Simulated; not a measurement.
Os, configuration [Xe] 4f14 5d6 6s2.

All-electron calculation, scalar-relativistic Kohn-Sham, PBE, spin-unpolarised, spherical densities, finite nucleus; Fermi nuclear charge, rms radius 5.4126 fm. Program: a radial shooting solver on a logarithmic mesh with Libxc functionals.

Energy parts (eV):
| part | energy |
|---|---|
| total | -469416.14 |
| kinetic | 520069.41 |
| electron-nucleus | -1163197.10 |
| Hartree | 182912.10 |
| exchange-correlation | -9200.54 |

Orbitals (lengths in bohr, moments of r in powers of bohr; <r^-3> diverges for s and p1/2; r(max) is where P^2 peaks):
| orbital | occ. | eigenvalue (eV) | <r^-3> | r(max) | <r^2> | <r^4> |
|---|---|---|---|---|---|---|
| 1s | 2 | -73846.03 | - | 0.01103 | 0.0004336 | 5.124e-07 |
| 2s | 2 | -12861.86 | - | 0.06340 | 0.006643 | 0.00007627 |
| 2p | 6 | -11202.58 | 21900 | 0.05219 | 0.005532 | 0.00006063 |
| 3s | 2 | -2993.195 | - | 0.1788 | 0.04299 | 0.002784 |
| 3p | 6 | -2505.730 | 4934 | 0.1774 | 0.04388 | 0.003018 |
| 3d | 10 | -1960.318 | 625.9 | 0.1444 | 0.03637 | 0.002326 |
| 4s | 2 | -631.6383 | - | 0.4048 | 0.2105 | 0.06416 |
| 4p | 6 | -471.6963 | 1162 | 0.4251 | 0.2400 | 0.08558 |
| 4d | 10 | -272.8737 | 127.3 | 0.4346 | 0.2767 | 0.1227 |
| 4f | 14 | -51.9873 | 22.94 | 0.4056 | 0.3822 | 0.3232 |
| 5s | 2 | -91.5030 | - | 0.9136 | 1.137 | 1.893 |
| 5p | 6 | -50.8449 | 179.8 | 1.031 | 1.550 | 3.686 |
| 5d | 6 | -6.2583 | 9.281 | 1.356 | 3.999 | 33.37 |
| 6s | 2 | -6.1435 | - | 2.476 | 10.19 | 171.0 |
| 6p | 0 | -1.2702 | 7.762 | 3.555 | 26.19 | 1307 |

The highest occupied level is 6s at -6.144 eV. For comparison, the ionisation energy in NIST's Atomic Spectra Database is 8.438 eV (measured). In exact Kohn-Sham theory the highest level is minus the ionisation energy, but local and semilocal functionals leave it too shallow, through self-interaction and a potential that decays too fast; potentials with the right tail come closer. The density falls to 0.001 e/bohr^3 at r = 4.61 bohr. The electron density at the nucleus is 1.789e+06 e/bohr^3 (large components only).

Beside tabulated values, note that spin-unpolarised runs miss the spin-polarisation part of the exchange energy of open shells.

The calculation behind this took 0.18 s (wall time) on one thread (processor not recorded).
